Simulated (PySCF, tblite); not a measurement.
Isomers of C5H12SSi. Level: GFN2-xTB in tblite, geometry and Hessian alike; calculated harmonic values, unscaled, isolated species. Errors from tens to a few hundred cm⁻¹ against measured bands are possible. Modes of hydrogen on silicon and sulfur can be 10 to 20 % off. One conformer each.

Electronic energies: PBE0/pcSseg-1 single points on the GFN2-xTB geometries (PySCF, gas phase).

```
                    SMILES  electronic energy, lowest = 0 (kJ/mol)
          C[SiH2]SC1(C)CC1                                     0.0
           C=C(CCC)S[SiH3]                                    34.1
            C[SiH2]CC1CSC1                                    46.7
         CS/C=C(/C)C[SiH3]                                    82.0
C[C@@H](S)[C@@H]1CC[SiH2]1                                    71.7
```

Q: How do GFN2-xTB zero-point energies change the relative energies?

A: 
```tsv
SMILES	ZPE (kJ/mol)	of it from modes above 1550 cm⁻¹	electronic (kJ/mol)	with ZPE, lowest = 0 (kJ/mol)	lowest mode (cm⁻¹)	rings
C[SiH2]SC1(C)CC1	401.6	209.8	0.0	0.0	17	1
C=C(CCC)S[SiH3]	397.2	214.8	34.1	29.8	12	0
C[SiH2]CC1CSC1	403.1	206.1	46.7	48.3	37	1
C[C@@H](S)[C@@H]1CC[SiH2]1	398.8	203.0	71.7	69.0	62	1
CS/C=C(/C)C[SiH3]	389.6	213.3	82.0	70.0	32	0
```

The zero-point energies span 13.5 kJ/mol, from `CS/C=C(/C)C[SiH3]` to `C[SiH2]CC1CSC1`. The order is unchanged.

Q: And how do the electronic energies of GFN2-xTB itself compare?

A: `C[SiH2]SC1(C)CC1` 13.0; `C=C(CCC)S[SiH3]` 0.0; `C[SiH2]CC1CSC1` 72.9; `C[C@@H](S)[C@@H]1CC[SiH2]1` 75.6; `CS/C=C(/C)C[SiH3]` 85.8 kJ/mol, lowest = 0. Against the energies above, taken from the same isomer `C[SiH2]SC1(C)CC1`, the largest difference is 47.1 kJ/mol.

Q: What do entropy and thermal enthalpy add at 298.15 K and 1 bar (rigid rotor, harmonic oscillator, one conformer each)?

A: 
| SMILES | point group | symmetry number | S (J/(mol K)) | H − H(0) (kJ/mol) | ZPE + H − H(0) − TS (kJ/mol) |
| --- | --- | --- | --- | --- | --- |
| C[SiH2]CC1CSC1 | C1 | 1 | 413.0 | 28.12 | 308.1 |
| C[C@@H](S)[C@@H]1CC[SiH2]1 | C1 | 1 | 401.2 | 27.94 | 307.1 |
| CS/C=C(/C)C[SiH3] | C1 | 1 | 439.0 | 31.77 | 290.5 |

Not tabulated: `C[SiH2]SC1(C)CC1` (lowest mode only 17 cm⁻¹); `C=C(CCC)S[SiH3]` (lowest mode only 12 cm⁻¹).

Wall time of the runs with 19 atoms in the input: PBE0/pcSseg-1 NMR shielding in PySCF (5 runs), 60 s to 2 min each. They ran on one thread of Arm Neoverse N1 or Intel Xeon at 2.5 GHz. The times give a sense of scale. The hosts were shared, so the times are rough.
